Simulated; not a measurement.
Results of a calculation; reference values are marked as such.
U, configuration [Rn] 5f3 7s2 6f1 (not the ground configuration). Code: a radial shooting solver on a logarithmic mesh with Libxc functionals. Model: scalar-relativistic Kohn-Sham, PBEsol, spin-polarised, spherical densities, point nucleus; open shells are filled with parallel spins first (spin-orbit coupling, left out, can overturn this in heavy ions).

X-ray form factor f0, the Fourier transform of the density (f0(0) = 92):

sin(theta)/lambda (1/angstrom)  f0 (electrons)
0.05                                    89.481
0.1                                     85.947
0.15                                    81.546
0.2                                     77.067
0.25                                    72.733
0.3                                     68.642
0.4                                     61.405
0.5                                     55.370
0.6                                     50.219
0.8                                     41.813
1                                       35.387
1.25                                    29.191
1.5                                     24.276
2                                       17.608

The run behind this took 0.49 s of wall time on one thread (processor not recorded).
